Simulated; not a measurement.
Question: The mean radii <r> (bohr) of the occupied orbitals of an atom or ion are listed with their occupations. All-electron calculation, scalar-relativistic Kohn-Sham, SCAN, spin-polarised, spherical densities, finite nucleus; meta-GGA in the generalised Kohn-Sham scheme; Fermi nuclear charge, rms radius of each element as measured or else 0.836 A^(1/3) + 0.57 fm. Program: a radial shooting solver on a logarithmic mesh with Libxc functionals.

| orbital | occ. | <r> |
|---|---|---|
| 1s up | 1 | 0.01529 |
| 1s down | 1 | 0.01529 |
| 2s up | 1 | 0.06428 |
| 2s down | 1 | 0.06428 |
| 2p up | 3 | 0.05882 |
| 2p down | 3 | 0.05882 |
| 3s up | 1 | 0.1658 |
| 3s down | 1 | 0.1658 |
| 3p up | 3 | 0.1684 |
| 3p down | 3 | 0.1684 |
| 3d up | 5 | 0.1529 |
| 3d down | 5 | 0.1529 |
| 4s up | 1 | 0.3631 |
| 4s down | 1 | 0.3631 |
| 4p up | 3 | 0.3880 |
| 4p down | 3 | 0.3880 |
| 4d up | 5 | 0.4062 |
| 4d down | 5 | 0.4062 |
| 4f up | 7 | 0.4177 |
| 4f down | 7 | 0.4177 |
| 5s down | 1 | 0.7905 |
| 5s up | 1 | 0.7898 |
| 5p down | 3 | 0.8937 |
| 5p up | 3 | 0.8934 |
| 5d up | 5 | 1.109 |
| 5d down | 5 | 1.105 |
| 6s up | 1 | 1.821 |
| 6s down | 1 | 1.809 |
| 6p up | 1 | 2.169 |

Name the element and its charge. Open shells, if any, are filled with parallel spins first.

Answer: Z = 85, astatine, charge +4: At4+ in [Hg] 6p1. The 1s radius gives Z: for a bare nucleus <r> = (2 gamma + 1)/(2Z) with gamma = sqrt(1 - (Z/c)^2), 0.01511 bohr for Z = 85, and screening makes it slightly larger (0.01529 here). The occupations add up to 81, and the charge is Z minus that.

Cost: the run behind this needed 0.28 s (wall time) on one thread (processor not recorded).
